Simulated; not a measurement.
`CB[Se][AlH][SH]`, relaxed with RKS PBE-D4/def2-SVP from a rough embedded geometry. The force threshold is 0.03 eV/Å; the program also tests the step.

The species carries charge 0 and has multiplicity 1.

Start:

```xyz
11

C     0.885   -0.653    1.393
B     0.968    0.722    0.702
Se    1.495    0.856   -1.248
Al   -0.838    0.856   -1.873
S    -1.810   -1.226   -2.179
H     0.069   -1.309    0.838
H     0.538   -0.569    2.446
H     1.804   -1.186    1.324
H     0.724    1.695    1.377
H    -1.669    2.126   -1.999
H    -2.166   -1.312   -0.781
```

Problem. How much energy does the relaxation release, and in how many steps? (Best estimate.)

Solution. The calculation gave: 32.56 kcal/mol, in 24 steps, 2 of them rejected.

Problem. Which bonds change most? (Estimate.)

Solution. The program gave: Al4–S5 from 2.317 to 2.210 Å; B2–Se3 from 2.025 to 1.919 Å; S5–H11 from 1.445 to 1.363 Å.

Problem. Give the relaxed structure. (Estimate.)

Solution. The calculation gave: 
```xyz
11

C     1.158   -0.480    1.659
B     0.574    0.072    0.319
Se    1.319   -0.006   -1.449
Al   -0.863    0.935   -1.456
S    -2.564   -0.340   -2.059
H     0.475   -1.258    2.067
H     1.185    0.321    2.430
H     2.169   -0.917    1.556
H    -0.553    0.635    0.449
H    -1.100    2.501   -1.341
H    -1.800   -1.463   -2.175
```
